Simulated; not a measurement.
All-electron atom: Th VI in [Hg] 6p5 (the NIST ground configuration).

Calculated with a radial shooting solver on a logarithmic mesh with Libxc functionals: non-relativistic Kohn-Sham, SCAN, spin-unpolarised, spherical densities, point nucleus; meta-GGA in the generalised Kohn-Sham scheme; relativity is left out, which matters for an element this heavy.

Energy parts (eV):
part                       energy
total                  -662886.25
kinetic                 662753.64
electron-nucleus      -1568200.68
Hartree                 253982.70
exchange-correlation    -11421.91

Orbitals (lengths in bohr, moments of r in powers of bohr; r(90%) holds 90 % of the orbital's charge):
orbital,occ.,eigenvalue (eV),<r^2>,<r^4>,r(90%)
1s,2,-96106.68,0.0003773,3.586e-07,0.0299
2s,2,-16650.27,0.005800,0.00005628,0.108
2p,6,-16092.03,0.004264,0.00003496,0.0957
3s,2,-4211.529,0.03506,0.001823,0.255
3p,6,-3937.972,0.03207,0.001589,0.248
3d,10,-3428.287,0.02437,0.001025,0.223
4s,2,-1091.511,0.1587,0.03581,0.535
4p,6,-965.7320,0.1601,0.03721,0.541
4d,10,-732.9910,0.1606,0.03960,0.552
4f,14,-414.4004,0.1548,0.04283,0.563
5s,2,-277.0365,0.6861,0.6579,1.10
5p,6,-229.1887,0.7533,0.8078,1.16
5d,10,-146.3761,0.9545,1.366,1.33
6s,2,-80.7198,3.109,13.35,2.35
6p,5,-66.0379,3.678,18.84,2.56

The highest occupied level is 6p at -66.038 eV. For comparison, the ionisation energy in NIST's Atomic Spectra Database is 69 eV (theoretical). In exact Kohn-Sham theory the highest level is minus the ionisation energy, but local and semilocal functionals leave it too shallow, through self-interaction and a potential that decays too fast; potentials with the right tail come closer.

Beside tabulated values, note that spin-unpolarised runs miss the spin-polarisation part of the exchange energy of open shells.

Time and hardware: the calculation behind this took 0.19 s (wall time) on one thread (processor not recorded).
